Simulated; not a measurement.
Results of a calculation; reference values are marked as such.
The radon ion Rn29+, 57 electrons, occupied as [Kr] 4d10 4f11.

Level of theory: scalar-relativistic Kohn-Sham, PBE, spin-polarised, spherical densities, finite nucleus; open shells are filled with parallel spins first (spin-orbit coupling, left out, can overturn this in heavy ions); Fermi nuclear charge, rms radius 5.6915 fm (a radial shooting solver on a logarithmic mesh with Libxc functionals).

Energy parts (hartree):
| part | energy |
|---|---|
| total | -23152.4905 |
| kinetic | 26578.4246 |
| electron-nucleus | -56184.4232 |
| Hartree | 6838.5402 |
| exchange-correlation | -385.0322 |

Orbitals (lengths in bohr, moments of r in powers of bohr):
orbital  occ.  eigenvalue (hartree)       <r^4>
1s down     1             -3654.992   2.784e-07
1s up       1             -3654.992   2.784e-07
2s up       1             -692.4772  0.00003931
2s down     1             -692.4726  0.00003931
2p up       3             -592.4755  0.00003370
2p down     3             -592.4717  0.00003370
3s up       1             -194.1201    0.001389
3s down     1             -193.9942    0.001387
3p up       3             -165.7996    0.001581
3p down     3             -165.6691    0.001578
3d up       5             -138.6878    0.001210
3d down     5             -138.5877    0.001206
4s up       1             -69.41179     0.02710
4s down     1             -69.22213     0.02716
4p up       3             -59.89837     0.03529
4p down     3             -59.71958     0.03540
4d up       5             -49.53426     0.04208
4d down     5             -49.35783     0.04228
4f up       7             -38.42839     0.04280
4f down     4             -38.23137     0.04325
5s up       0             -33.84936      0.3319
5s down     0             -33.76208      0.3339
5p up       0             -30.26066      0.4393
5p down     0             -30.18432      0.4420

The highest occupied level is 4f down at -1040.3 eV. Spin moment in Bohr magnetons: 3. The spin density at the nucleus is -33.62 e/bohr^3 (1s 0.10, 2s -6.46, 3s -62.61, 4s 35.34). The density falls to 0.001 e/bohr^3 at r = 1.19 bohr.

The calculation behind this took 0.23 s of wall time on one thread (processor not recorded).
